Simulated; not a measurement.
Input and output for CH$_{6}$AlNO.

```yaml
crystal:
  periodic: [false, false, false]
  atoms:
    - {symbol: N, position_ang: [-0.755942, 0.292375, 0.355702]}
    - {symbol: C, position_ang: [0.649934, 0.835599, 0.404368]}
    - {symbol: O, position_ang: [1.397241, -0.032953, -0.345322]}
    - {symbol: Al, position_ang: [0.114822, -1.184482, -0.786018]}
    - {symbol: H, position_ang: [-1.409751, 0.918552, -0.097570]}
    - {symbol: H, position_ang: [-1.123184, 0.047278, 1.266713]}
    - {symbol: H, position_ang: [0.968295, 0.879314, 1.455118]}
    - {symbol: H, position_ang: [0.646085, 1.856774, -0.000650]}
    - {symbol: H, position_ang: [-0.461185, -1.106062, -2.268518]}
    - {symbol: H, position_ang: [0.056787, -2.557496, 0.019076]}
basis:
  gaussian: {orbitals: cc-pVTZ, final_grid: {core_spheres: 8, valence_spheres: 7, degree: 23}}
magnetization: {spin_polarized: true, initial_magnetization: 2}
hamiltonian: {xc: {name: r2SCAN50}, dispersion: d3bj}
scf: {lower_state_search: full}
output: {forces: true}
```

```sh
$ dft run in.yaml --threads 2 --pin off --events-out ev --progress --plain --max-ram 4352MiB
```

It prints (some lines left out):

```
Warning: the engine holds no damping parameters fitted to this dispersion correction and functional, so the run takes those fitted to r2scan50 beside the three-body term, which d3bj leaves out (hamiltonian.dispersion, under Limitations)
Functional definition: r2SCAN50
1265 factors; their error is unknown
mean field evaluation 1: about -11255.0628 eV, gradient 3.8e1 eV
mean field evaluation 2: about -11248.0334 eV, gradient 5.6e1 eV
mean field evaluation 4: about -11261.2752 eV, gradient 4.2e0 eV
mean field evaluation 8: about -11261.3954 eV, gradient 2.5e-1 eV
mean field evaluation 16: about -11261.4446 eV, gradient 2.2e-2 eV
mean field evaluation 32: about -11261.4446 eV, gradient 5.7e-5 eV
mean field -11261.44464253 eV, -413.8504573317 hartree, gradient 4.5e-6 eV, S^2 2.026138; 12 other end points of the search recorded, 0 dependent functions left out
reference -11261.44465339 eV, -413.8504577307 hartree; 21, 19 occupied and 187, 189 virtual orbitals, 1265 factors
Total energy: -11261.50608173 eV, -413.8527151807 hartree
Atom 0 at    -0.755942     0.292375     0.355702 Å, force     0.794428     0.583447     0.216216 eV/Å
Atom 1 at     0.649934     0.835599     0.404368 Å, force    -0.653141     0.509054     0.453557 eV/Å
Atom 2 at     1.397241    -0.032953    -0.345322 Å, force    -0.677039     0.321591     0.406429 eV/Å
Atom 3 at     0.114822    -1.184482    -0.786018 Å, force     0.793249     0.228671    -0.083845 eV/Å
Atom 4 at    -1.409751     0.918552    -0.097570 Å, force     0.209185    -0.309311     0.131348 eV/Å
Atom 5 at    -1.123184     0.047278     1.266713 Å, force     0.102962     0.020341    -0.389703 eV/Å
Atom 6 at     0.968295     0.879314     1.455118 Å, force     0.034683    -0.048798    -0.456168 eV/Å
Atom 7 at     0.646085     1.856774    -0.000650 Å, force     0.146346    -0.416873     0.097671 eV/Å
Atom 8 at    -0.461185    -1.106062    -2.268518 Å, force    -0.451157    -0.235356    -0.511008 eV/Å
Atom 9 at     0.056787    -2.557496     0.019076 Å, force    -0.299515    -0.652767     0.135501 eV/Å
Dipole moment:    -0.562732     0.777201     0.633801 e Å
```

Hardware: 2 threads of an Arm Neoverse V2 on a shared host. Wall time 66 s, peak host memory 0.91 GiB.
